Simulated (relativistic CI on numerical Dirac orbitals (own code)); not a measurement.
## Line list: Electric-dipole lines, Og LXXXVII

These numbers are calculated, not measured: Dirac-Coulomb-Breit CI, separate exchange-only KLI orbitals for each configuration, a model potential for QED, unscaled Slater integrals (own radial code, finite nucleus).

CI space (outside the closed core [Ar] 3d10): 4s2 4p2, 4s2 4p 4d, 4s 4p3, 4s2 4d2, 4s2 4p 4f, 4p4, 4s 4p2 4d, 4s2 4f2, 4s 4p2 4f, 4s2 4d 4f, 4p2 4d2, 4s 4p 4d2, 4p2 4f2, 4p3 4d, 4s 4p 4d 4f, 4s2 4p 5s. Levels of other configurations are missing.

```csv
λ vac (nm),Lower,Upper,A (s⁻¹),E lower (eV),E upper (eV)
0.55794,4s2 4p2 1D_2 [3],4s2 4p 5s 3P°_1 [90],1.02e+14,1317.53,3539.72
0.73746,4s2 4p 4d 3F°_3 [11],4s2 4d2 1G_4 [91],3.48e+13,1871.96,3553.20
0.73763,4s2 4p 4d 3F°_2 [6],4s2 4d2 3F_2 [54],7.50e+13,1628.67,3309.51
0.74151,4s 4p2 4d 3D_1 [8],4s 4p 4d2 3D°_1 [83],1.03e+14,1854.31,3526.37
0.74230,4s 4p2 4d 3D_3 [12],4s 4p 4d2 3F°_4 [129],4.14e+13,2089.89,3760.17
0.74277,4s 4p2 4d 3D_2 [9],4s 4p 4d2 3D°_2 [84],1.25e+14,1862.78,3531.99
0.74343,4s2 4p2 3P_0 [1],4s2 4p 4d 3D°_1 [7],1.11e+14,0.00,1667.74
0.74427,4s2 4p2 3P_1 [2],4s2 4p 4d 3P°_1 [33],7.27e+13,1310.59,2976.44
0.74490,4s 4p2 4d 3D_3 [12],4s 4p 4d2 3P°_2 [126],6.27e+13,2089.89,3754.35
0.74531,4s 4p2 4d 3D_3 [12],4s 4p2 4f 3G°_3 [125],4.72e+13,2089.89,3753.42
0.74547,4s 4p3 1P°_1 [5],4s 4p2 4d 3F_2 [52],6.37e+13,1559.96,3223.13
0.74589,4s 4p3 3P°_2 [4],4s 4p2 4d 3D_3 [48],4.64e+13,1533.55,3195.77
0.74600,4s2 4p 4f 3G_4 [17],4s2 4d 4f 3H°_5 [160],7.75e+13,2281.01,3943.00
0.74602,4s 4p2 4f 3F°_3 [19],4s 4p 4d 4f 3F_3 [192],6.70e+13,2430.22,4092.16
0.74623,4s2 4p2 3P_1 [2],4s2 4p 4d 3D°_2 [30],3.97e+13,1310.59,2972.06
0.74636,4s 4p3 1P°_1 [5],4s 4p2 4d 3D_1 [51],1.07e+14,1559.96,3221.15
0.74647,4s 4p3 3P°_2 [4],4s 4p2 4d 3D_2 [46],8.52e+13,1533.55,3194.49
0.74671,4s2 4p 4f 3D_3 [16],4s2 4d 4f 3F°_3 [158],6.13e+13,2279.88,3940.29
0.74817,4s2 4p2 1D_2 [3],4s2 4p 4d 3F°_3 [31],6.39e+13,1317.53,2974.68
0.74936,4s2 4p2 1D_2 [3],4s2 4p 4d 3D°_2 [30],5.88e+13,1317.53,2972.06
0.74939,4s 4p3 3P°_2 [4],4s 4p2 4d 1F_3 [44],3.00e+13,1533.55,3188.01
0.75009,4s2 4p 4f 3G_4 [17],4s2 4d 4f 3G°_4 [157],4.80e+13,2281.01,3933.95
0.75034,4s2 4p 4f 3G_3 [14],4s2 4d 4f 3H°_4 [153],8.33e+13,2199.83,3852.20
0.75181,4s 4p2 4f 3F°_3 [19],4s 4p 4d 4f 3G_4 [185],7.20e+13,2430.22,4079.36
0.75300,4s 4p2 4f 3F°_2 [18],4s 4p 4d 4f 3G_3 [183],7.47e+13,2426.31,4072.85
0.75369,4s 4p2 4d 3D_2 [13],4s 4p 4d2 3G°_3 [121],4.84e+13,2105.79,3750.81
0.75453,4s2 4p 4d 3F°_3 [11],4s2 4d2 1G_4 [80],4.70e+13,1871.96,3515.17
0.75518,4s2 4p 4d 3D°_1 [7],4s2 4d2 3F_2 [54],9.14e+13,1667.74,3309.51
0.79105,4s2 4p2 3P_1 [2],4s 4p3 3P°_1 [27],4.99e+13,1310.59,2877.93
0.79117,4s2 4p 4d 3F°_2 [6],4s 4p2 4d 3D_3 [48],2.75e+13,1628.67,3195.77
0.79120,4s2 4p 4d 3F°_3 [11],4s 4p2 4d 1F_3 [74],4.00e+13,1871.96,3439.00
0.79253,4s2 4p 4f 3G_4 [17],4s 4p2 4f 3F°_3 [152],5.96e+13,2281.01,3845.43
0.79254,4s2 4p 4f 3G_3 [14],4s 4p2 4f 3F°_2 [130],5.98e+13,2199.83,3764.23
0.79257,4s2 4p2 1D_2 [3],4s 4p3 3P°_1 [29],5.66e+13,1317.53,2881.86
0.79433,4s 4p2 4d 3D_2 [9],4p3 4d 3F°_3 [70],4.27e+13,1862.78,3423.65
0.79443,4s2 4p2 1D_2 [3],4s 4p3 1D°_2 [28],6.48e+13,1317.53,2878.20
0.79511,4s2 4p 4d 3F°_2 [6],4s 4p2 4d 1F_3 [44],3.83e+13,1628.67,3188.01
0.79592,4s2 4p 4f 3D_3 [16],4s 4p2 4f 3G°_4 [150],4.62e+13,2279.88,3837.63
0.79713,4s2 4p 4d 3D°_1 [7],4s 4p2 4d 3F_2 [52],6.51e+13,1667.74,3223.13
0.79734,4s2 4p 4d 3F°_2 [6],4s 4p2 4d 3F_2 [42],3.70e+13,1628.67,3183.64
0.79767,4s2 4p 4f 3G_4 [17],4s 4p2 4f 3G°_5 [148],4.34e+13,2281.01,3835.34
0.80093,4s2 4p 4d 3F°_3 [11],4s 4p2 4d 3F_4 [67],3.04e+13,1871.96,3419.97
0.80177,4s2 4p 4d 3P°_2 [10],4s 4p2 4d 3D_3 [65],5.57e+13,1869.15,3415.52
2.2285,4s 4p3 3P°_2 [4],4s 4p2 4d 3D_3 [12],2.84e+12,1533.55,2089.89
2.2362,4s2 4p2 1D_2 [3],4s2 4p 4d 3F°_3 [11],2.97e+12,1317.53,1871.96
```

Terms are leading LS components. Brackets give the number of a level in order of energy, since labels repeat. The list gives strong lines, with weight on those to low levels, without lines whose two gauges differ by over a factor of 2.5, among the lowest 200 of 842 levels, so that lines to higher ones, which can be the strongest, are missing. Levels whose partners in the same complex of configurations lie outside the list can be far off, and so can their lines. Rates are taken at the computed energies, electric ones in the length gauge.

At this charge energies of transitions that change n are usually good to better than 1 %, and those within a shell (Δn = 0) to a few per cent.

Q: From the table, what is the radiative lifetime of 4s2 4d2 3F_2?

A: The listed rates from this level add up to about 1.66e+14 s⁻¹, 100 % of its decay; with all channels τ = 6.00e-15 s.

LS names give the leading component of a level, which can be under half, so a name can repeat, a term be missing and a line seem to break the LS rules.

The calculation behind this took 1.4 s (wall time) on one thread (processor not recorded).
